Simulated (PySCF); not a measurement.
Isomers of C6H8O, mass 96.058 u with the commonest isotopes. Method used: PBE0-D3(BJ)/def2-SVP geometry optimisation, gas phase (PySCF). One conformer each, none proved a minimum here; rigid rotors.

Problem. Order these by dipole moment, smallest first.
A. `[CH3:1][CH2:2][c:3]1[cH:4][cH:5][cH:6][o:7]1` with C1–C2–C3–C4 -118°
B. `[OH:1][CH2:2][CH:3]1[CH:4]=[CH:5][CH:6]=[CH:7]1` with H–O1–C2–C3 42°, O1–C2–C3–C4 55°
C. `[CH:1]#[C:2][CH2:3][CH2:4][C:5]([CH3:6])=[O:7]` with C2–C3–C4–C5 180°, C3–C4–C5–C6 180°
D. `[CH3:1][O:2][C:3]1=[CH:4][CH2:5][CH:6]=[CH:7]1` with C1–O2–C3–C4 0°
E. `[CH3:1]/[CH:2]=[C:3]1[CH:4]=[C:5]/1[O:6][CH3:7]` with C4–C5–O6–C7 0°

Solution. A (0.46 D), D (1.12 D), B (1.50 D), C (2.56 D), E (3.52 D).

Problem. Order these by radius of gyration √(Σ m r²/M), largest first.
A. `[OH:1][CH2:2][CH:3]1[CH:4]=[CH:5][CH:6]=[CH:7]1` with H–O1–C2–C3 42°, O1–C2–C3–C4 55°
B. `[CH:1]#[C:2][CH2:3][C@@H:4]1[CH2:5][CH2:6][O:7]1` with C2–C3–C4–C5 -72°
C. `[CH3:1][O:2][C:3]1=[CH:4][CH2:5][CH:6]=[CH:7]1` with C1–O2–C3–C4 0°
D. `[O:1]=[CH:2][C:3]1=[CH:4][CH2:5][CH2:6][CH2:7]1` with O1–C2–C3–C4 177°, C3–C4–C5–C6 -15°, C4–C5–C6–C7 23°, C5–C6–C7–C3 -23°, C2–C3–C7–C6 -167° (1-cyclopentene-1-carbaldehyde)
E. `[CH3:1]/[CH:2]=[C:3]1[CH:4]=[C:5]/1[O:6][CH3:7]` with C4–C5–O6–C7 0°
F. `[CH:1]#[C:2][CH2:3][CH2:4][C:5]([CH3:6])=[O:7]` with C2–C3–C4–C5 180°, C3–C4–C5–C6 180°

Solution. F (2.244 Å), E (2.088 Å), B (1.990 Å), D (1.888 Å), C (1.835 Å), A (1.721 Å).

Problem. Order these by rotational constant C, smallest first.
A. `[CH3:1][O:2][C:3]1=[CH:4][CH2:5][CH:6]=[CH:7]1` with C1–O2–C3–C4 0°
B. `[CH3:1][CH2:2][c:3]1[cH:4][cH:5][cH:6][o:7]1` with C1–C2–C3–C4 -118°
C. `[CH:1]#[C:2][CH2:3][C@@H:4]1[CH2:5][CH2:6][O:7]1` with C2–C3–C4–C5 -72°
D. `[CH:1]#[C:2][CH2:3][CH2:4][C:5]([CH3:6])=[O:7]` with C2–C3–C4–C5 180°, C3–C4–C5–C6 180°
E. `[O:1]=[CH:2][C:3]1=[CH:4][CH2:5][CH2:6][CH2:7]1` with O1–C2–C3–C4 177°, C3–C4–C5–C6 -15°, C4–C5–C6–C7 23°, C5–C6–C7–C3 -23°, C2–C3–C7–C6 -167° (1-cyclopentene-1-carbaldehyde)
F. `[OH:1][CH2:2][CH:3]1[CH:4]=[CH:5][CH:6]=[CH:7]1` with H–O1–C2–C3 42°, O1–C2–C3–C4 55°
G. `[CH3:1]/[CH:2]=[C:3]1[CH:4]=[C:5]/1[O:6][CH3:7]` with C4–C5–O6–C7 0°

Solution. D (1055 MHz), G (1216 MHz), C (1376 MHz), E (1502 MHz), A (1579 MHz), B (1657 MHz), F (2078 MHz).

| SMILES | point group | Ia (u·Å²) | Ib (u·Å²) | Ic (u·Å²) | κ | μa (D) | μb (D) | μc (D) |
| --- | --- | --- | --- | --- | --- | --- | --- | --- |
| COC1=CCC=C1 | Cs | 72.33 | 254.14 | 320.10 | -0.85 | 0.24 | 1.10 | 0.01 |
| C/C=C1C=C/1OC | Cs | 78.49 | 343.63 | 415.71 | -0.90 | 3.47 | 0.62 | 0.01 |
| C#CCCC(C)=O | Cs | 61.44 | 426.91 | 479.02 | -0.96 | 0.34 | 2.53 | 0.00 |
| OCC1C=CC=C1 | – | 102.79 | 222.91 | 243.20 | -0.87 | 0.97 | 0.73 | 0.88 |
| C#CC[C@@H]1CCO1 | C1 | 66.05 | 327.36 | 367.18 | -0.95 | 0.06 | 1.49 | 0.23 |
| CCc1ccco1 | C1 | 74.65 | 258.17 | 304.99 | -0.88 | 0.23 | 0.40 | 0.06 |
| O=CC1=CCCC1 | C1 | 76.85 | 271.23 | 336.50 | -0.86 | 3.12 | 1.39 | 0.03 |

Time and hardware: 7 timed runs behind this (PBE0-D3(BJ)/def2-SVP geometry optimisation; inputs of 15 atoms) took 24 to 85 s of wall time each (median 36 s), on one thread of AMD EPYC 9R14 or Intel Xeon Platinum 8488C (where recorded). Some hosts were shared with other jobs.
